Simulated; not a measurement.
Values are calculated unless marked as measured or tabulated.
Pa85+, configuration [He] 2s2 2p2. Level of theory: scalar-relativistic Kohn-Sham, exchange-only LDA, spin-polarised, spherical densities, point nucleus; open shells are filled with parallel spins first (spin-orbit coupling, left out, can overturn this in heavy ions) (a radial shooting solver on a logarithmic mesh with Libxc functionals).

Normalised radial functions P(r) = r R(r), r in bohr:

```
   r/bohr * 1s up, o 1s down, + 2s down (the largest magnitude, 7.46, reaches the edge; | marks zero, & curves that meet)
 0.001054                             |   +      &
 0.001277                             |    +       &
 0.001535                             |     +       &
 0.001845                             |     +         &
 0.002236                             |      +          &
 0.002688                             |      +           &
  0.00323                             |       +            &
 0.003883                             |       +              &
 0.004705                             |        +              &
 0.005656                             |        +                &
 0.006798                             |        +                 &
 0.008171                             |       +                  &
 0.009901                             |      +                   &
   0.0119                             |    +                    &
  0.01431                             |  +                    &
   0.0172                             +                    &
  0.02083                         +   |                &
  0.02504                     +       |             &
   0.0301                  +          |         &
  0.03648               +             |     &
  0.04384             +               |   &
   0.0527             +               | &
  0.06335               +             |&
  0.07676                  +          &
  0.09226                     +       &
   0.1109                        +    &
   0.1333                           + &
   0.1615                            +&
   0.1942                             &
```

1s up: eigenvalue -123795 eV, 0 radial nodes, <r> = 0.0138 bohr, 90 % of the charge inside 0.0256 bohr. 1s down: eigenvalue -123739 eV, 0 radial nodes, <r> = 0.0138 bohr, 90 % of the charge inside 0.0256 bohr. 2s down: eigenvalue -30548 eV, 1 radial node at r = 0.0169 bohr, <r> = 0.0567 bohr, 90 % of the charge inside 0.0882 bohr.

Cost: the calculation behind this took 0.07 s (wall time) on one thread (processor not recorded).
